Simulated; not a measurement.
All-electron atom: Th VI in [Hg] 6p5. All-electron calculation, Dirac Kohn-Sham, PBE, spin-unpolarised, spherical densities, finite nucleus; open shells fill j = l - 1/2 first; Fermi nuclear charge, rms radius 5.7848 fm. Program: a radial shooting solver on a logarithmic mesh with Libxc functionals. Some entries of the table are withheld. Estimate them.

| orbital | occ. | eigenvalue (Ry) | r(max) (bohr) |
|---|---|---|---|
| 1s1/2 | 2 | -8063.694 | 0.008453 |
| 2s1/2 | 2 | -1496.653 | 0.05021 |
| 2p1/2 | 2 | -1443.589 | 0.03602 |
| 2p3/2 | 4 | -1191.300 | 0.04469 |
| 3s1/2 | 2 | -377.6616 | 0.1416 |
| 3p1/2 | 2 | -353.2560 | (1) |
| 3p3/2 | 4 | -295.4748 | (2) |
| 3d3/2 | 4 | -256.0167 | 0.1144 |
| 3d5/2 | 6 | -244.1567 | 0.1190 |
| 4s1/2 | 2 | -97.53902 | 0.3156 |
| 4p1/2 | 2 | -86.56229 | 0.3116 |
| 4p3/2 | 4 | -71.66977 | 0.3454 |
| 4d3/2 | 4 | -53.96229 | 0.3337 |
| 4d5/2 | 6 | -51.20663 | 0.3435 |
| 4f5/2 | 6 | -27.98331 | 0.2942 |
| 4f7/2 | 8 | -27.28064 | 0.2985 |
| 5s1/2 | 2 | -24.15956 | (3) |
| 5p1/2 | 2 | -19.97004 | 0.6819 |
| 5p3/2 | 4 | -16.55202 | 0.7534 |
| 5d3/2 | 4 | -10.38834 | 0.8206 |
| 5d5/2 | 6 | -9.88248 | 0.8444 |
| 6s1/2 | 2 | -6.66392 | 1.403 |
| 6p1/2 | 2 | (4) | 1.521 |
| 6p3/2 | 3 | (5) | 1.685 |

Answer. 
(1) 3p1/2 r(max) (bohr): 0.1312
(2) 3p3/2 r(max) (bohr): 0.1484
(3) 5s1/2 r(max) (bohr): 0.6610
(4) 6p1/2 eigenvalue (Ry): -5.39741
(5) 6p3/2 eigenvalue (Ry): -4.74168

Timing: the run behind this took 0.19 s of wall time on one thread (processor not recorded).
